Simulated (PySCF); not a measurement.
## Worked example: oscillator strength and radiative lifetime

Al(F)(OH)2(OH2) (AlFH4O3), SMILES O.[OH][Al]([OH])[F] (of its parts, which are bonded in the computed structure), neutral, multiplicity 1.

Geometry optimised at B3LYP-D3(BJ)/def2-SVP. The structure was generated by enumeration; whether it is a known compound was not checked. The values are those of a single conformer.

TDA-PBE0/def2-SVPD (PySCF) puts the first singlet state with f over 0.02 at 7.08 eV (vertical), with the transition dipole (0.288, 0.143, -0.389) in atomic units.

**Question.** Find the oscillator strength, the wavelength and the radiative lifetime that this transition would have in vacuum if emission retraced absorption.

**Answer.** 
|μ|² = 0.2547 au, so |μ| = 1.28 D. ΔE = 7.08/27.211 = 0.2602 hartree. f = (2/3) ΔE |μ|² = 0.044 (the program prints 0.044).
λ = 1239.84/7.08 = 175 nm; ν = 57104 cm⁻¹.
Einstein's coefficient A = 0.6670 ν² f s⁻¹ (ν in cm⁻¹) = 9.6e7 s⁻¹, so τ = 1/A = 10 ns. This state is S2; the lower singlet has f = 0.009. The figure is the radiative limit of this one transition; relaxation, internal conversion, crossing to triplets and a medium change what is measured.
